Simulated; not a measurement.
`OB/C=[N]/[GeH3]` + `B[SiH2]C` → `B[SiH2]BO` + `C/C=[N]\[GeH3]`  (redistribution)

Gas-phase electronic energies from the program, PBE0-D4/def2-TZVP geometries. CCSD(T)/CBS is the MP2 limit (def2-TZVPP, def2-QZVPP) plus CCSD(T) − MP2 in def2-TZVPP, frozen cores. Double bonds are as drawn, so ΔE can hold a change between cis and trans. Functionals use def2-TZVPP. For Ge outer-core shells are correlated without core-valence functions, which leaves a few kJ/mol of doubt a bond. Scalar relativity is left out up to krypton. One conformer a species, not always the lowest.

| species | PBE0 energy (Eh) |
| --- | --- |
| `OB/C=[N]/[GeH3]` | -2273.14473 |
| `B[SiH2]C` | -356.43545 |
| `B[SiH2]BO` | -417.78892 |
| `C/C=[N]\[GeH3]` | -2211.77694 |

Question: Work out ΔE.

Answer: ΔE = (-417.78892) + (-2211.77694) − (-2273.14473) − (-356.43545) = 0.01432 Eh = +37.6 kJ/mol. CCSD(T)/CBS gives +46.4 kJ/mol.

Largest T1 diagnostic among the species: 0.016.

From PBE to PBE0 (25 % exact exchange), in def2-TZVPP and without D4, ΔE moves by +5.4 kJ/mol. In def2-TZVPP, CCSD(T) changes the Hartree–Fock value by −11.6 kJ/mol (the triples alone add −2.2 kJ/mol) and MP2 changes it by −7.4 kJ/mol.

Wall times of runs on species here (10 to 11 atoms): PBE0-D4/def2-TZVPP single point (4 runs), 2.1 to 3.2 s each; CCSD(T)/def2-TZVPP single point (4 runs), 36 s to 4 min each. They ran on 2 to 4 threads of various Arm Neoverse and Intel Xeon processors. The hosts were shared, so the times are rough. The program was a development build.
